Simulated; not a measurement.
The einsteinium ion Es55+, 44 electrons, occupied as [Kr] 4d8 (the NIST ground configuration).

Calculated with a radial shooting solver on a logarithmic mesh with Libxc functionals: scalar-relativistic Kohn-Sham, LDA (Slater exchange, VWN5 correlation), spin-polarised, spherical densities, finite nucleus; open shells are filled with parallel spins first (spin-orbit coupling, left out, can overturn this in heavy ions); Fermi nuclear charge, rms radius 5.85 fm (estimated from 0.836 A^(1/3) + 0.57 fm).

Energy parts (eV):
total: -858263.41
kinetic: 1055117.03
electron-nucleus: -2072671.36
Hartree: 170219.63
exchange-correlation: -10928.72

Orbitals (lengths in bohr, moments of r in powers of bohr):
| orbital | occ. | eigenvalue (eV) | <r^4> | <1/r> | <r^2> |
|---|---|---|---|---|---|
| 1s up | 1 | -141789.7 | 1.315e-07 | 140.7 | 0.0002116 |
| 1s down | 1 | -141789.5 | 1.315e-07 | 140.7 | 0.0002116 |
| 2s up | 1 | -29631.37 | 0.00001730 | 33.23 | 0.003127 |
| 2s down | 1 | -29628.29 | 0.00001730 | 33.24 | 0.003127 |
| 2p up | 3 | -24499.77 | 0.00001705 | 26.56 | 0.002916 |
| 2p down | 3 | -24496.98 | 0.00001704 | 26.56 | 0.002916 |
| 3s up | 1 | -9746.135 | 0.0005864 | 12.26 | 0.01976 |
| 3s down | 1 | -9744.042 | 0.0005860 | 12.26 | 0.01975 |
| 3p up | 3 | -8335.578 | 0.0007289 | 10.42 | 0.02168 |
| 3p down | 3 | -8333.332 | 0.0007281 | 10.42 | 0.02167 |
| 3d up | 5 | -7267.808 | 0.0005568 | 9.572 | 0.01804 |
| 3d down | 5 | -7264.928 | 0.0005563 | 9.573 | 0.01804 |
| 4s up | 1 | -4384.643 | 0.008958 | 5.783 | 0.08013 |
| 4s down | 1 | -4378.140 | 0.008964 | 5.782 | 0.08015 |
| 4p up | 3 | -3878.931 | 0.01171 | 5.087 | 0.09112 |
| 4p down | 3 | -3872.576 | 0.01172 | 5.085 | 0.09117 |
| 4d up | 5 | -3457.275 | 0.01226 | 4.700 | 0.09164 |
| 4d down | 3 | -3450.862 | 0.01228 | 4.699 | 0.09170 |

The highest occupied level is 4d down at -3450.9 eV. The density falls to 0.001 e/bohr^3 at r = 0.81 bohr. Spin moment in Bohr magnetons: 2. The spin density at the nucleus is -104.85 e/bohr^3 (1s -19.07, 2s -86.72, 3s -8.69, 4s 9.62).

Time and hardware: the run behind this took 0.21 s (wall time) on one thread (processor not recorded).
